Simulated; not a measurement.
Reactions of `BNB`.

Isolated molecules relaxed with PBE0-D4/def2-TZVP; ΔE leaves out vibrations. CCSD(T)/CBS adds triple-zeta CCSD(T) − MP2 to the extrapolated MP2 energy (def2 sets, frozen cores). This one scheme is used for every species. Functionals use def2-TZVPP. B3LYP here is the variant with VWN-RPA as its local correlation; programs differ in this. No spin–orbit coupling; open shells (•) take unrestricted orbitals. For Ga, Ge outer-core shells are correlated without core-valence functions, which leaves a few kJ/mol of doubt a bond. Scalar relativity is left out up to krypton. Each species was taken in one conformer, which may not be the lowest.

```csv
reaction,HF/CBS(def2) (eV),PBE-D4 (eV),B3LYP-D4 (eV),CCSD(T)/CBS(def2) (eV)
`BNB` + `[SiH3]`• → `B[N]B`• + SiH₄,0.40,0.40,0.38,0.64
`BNB` + `N[SiH]1CN1` → `BN[SiH]1CN1` + `BN`,-0.24,-0.45,-0.39,-0.36
`BNB` + `BS` → `BSB` + `BN`,0.47,0.32,0.39,0.36
`BNB` + `CCO` → `BOCC` + `BN`,-0.44,-0.57,-0.56,-0.51
`BNB` + `[OH][Ga]([Cl])[O][SiH3]` → `B[O][Ga]([Cl])[O][SiH3]` + `BN`,-0.31,-0.33,-0.35,-0.30
`BNB` + `S[CH2][GeH3]` → `BS[CH2][GeH3]` + `BN`,0.19,-0.21,-0.07,-0.06
`BNB` + `NCS` → `BSCN` + `BN`,0.17,-0.19,-0.06,-0.05
`BNB` + CH₃SH → `BSC` + `BN`,0.19,-0.21,-0.06,-0.05
`BNB` + `BN(C)C` → `BCN(B)C` + `BN`,1.26,1.05,1.13,1.13
`BNB` + `[OH][Al]([OH])[F]` → `B[O][Al]([OH])[F]` + `BN`,-0.45,-0.39,-0.43,-0.36
```

Largest T1 diagnostic: 0.024, for `B[N]B`•.

Wall times of runs on species here (4 to 14 atoms): PBE-D4/def2-TZVPP single point (23 runs), 0.4 to 6.5 s each on 2 to 4 threads, plus one NVIDIA H100 GPU for one of the runs; PBE0-D4/def2-TZVP vibrational analysis (19 runs), 7.5 s to 5 min each on 2 to 4 threads, plus one NVIDIA H100 GPU for one of the runs. They ran on various AMD EPYC, Arm Neoverse and Intel Xeon processors (where recorded). Some hosts and some GPUs were shared, and the program was a development build.
